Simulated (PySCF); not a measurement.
## Static response to an electric field

C3H6Si.
Geometry (PBE0-D3(BJ)/def2-SVP, Å), atoms numbered from 1 in this order:
```xyz
10
C3H6Si angstrom
C      2.4355   -0.1200    0.1067
C      0.9983   -0.0422    0.2878
C     -0.2094    0.0234    0.4405
Si    -2.0180    0.1266    0.6643
H      2.9346    0.7669    0.5273
H      2.6956   -0.1800   -0.9617
H      2.8486   -1.0102    0.6063
H     -2.7065   -0.7936   -0.2891
H     -2.4867    1.5217    0.4117
H     -2.3856   -0.2609    2.0588
```

Level: B3LYP/def2-SVPD (PySCF), static field, nuclei fixed, core orbitals frozen in the response. The polarisability tensor in these axes (au):

```
x   95.17 -2.39 -5.44
y   -2.39 51.94  0.30
z   -5.44  0.30 52.49
```

Q: What are the eigenvalues, a third of the trace, and Δα (Δα² = ½Σ(αi − αj)² over the three pairs)?

A: Principal values 51.80, 51.80 and 95.99 au; mean 66.53 au = 9.86 Å³ = 10.97 × 10⁻⁴⁰ C²·m²/J; Δα = 44.18 au (66 % of the mean).

Q: What is the dipole moment, and where does it point?

A: (1.56, -0.08, -0.20) D, 1.58 D in size, pointing from the negative to the positive side. Measured along this direction, the outermost atoms are H10, H8 and H9 at the negative end and H6, H5 and H7 at the positive end.

Q: Orientational against electronic polarisability at 298 K (dilute gas, rigid molecules)?

A: In Gaussian units μ²/3kT = 20.16 Å³ against 9.86 Å³, a ratio of 2.04; the Debye molar polarisation (4π/3)N_A(α + μ²/3kT) is 75.7 cm³/mol, leaving out the vibrational part.

Q: Sum over states: ᾱ = Σ f/ω², ω in Eh. What share falls to these 10 lowest TDDFT singlets (eV, f)? 5.87, 0.0000; 6.04, 0.0027; 6.04, 0.0027; 6.78, 0.0010; 6.78, 0.0010; 7.41, 0.0010; 7.41, 0.0010; 7.54, 0.0038; 7.54, 0.0038; 7.79, 0.7316.

A: They add up to 9.19 au, 13.8 % of the 66.53 au; the largest single term is 8.93 au, from the state at 7.79 eV. Terms in order: 0.00, 0.05, 0.05, 0.02, 0.02, 0.01, 0.01, 0.05, 0.05, 8.93 au. Higher excitations give the rest. The strengths listed sum to 0.749.

Q: Estimate the molar refractivity from the static electronic polarisability.

A: Lorentz–Lorenz: R = (4π/3)N_A α = 2.5225 cm³/(mol·Å³) × 9.86 Å³ = 24.9 cm³/mol, in the limit of long wavelengths.

Q: Refractivity n − 1 of an ideal gas of it at 298.15 K and 1 atm, from the electronic α?

A: N = p/kT = 2.4615 × 10¹⁹ cm⁻³, so n − 1 = 2π × N × 9.86 × 10⁻²⁴ cm³ = 1525 × 10⁻⁶ at long wavelengths, for an ideal gas.

Geometry: PBE0-D3(BJ)/def2-SVP; no solvent, vibrations or thermal averaging.

Time and hardware: the TDDFT B3LYP/def2-SVPD run behind this (10 atoms in its input) took 15 s of wall time on one thread (processor not recorded).
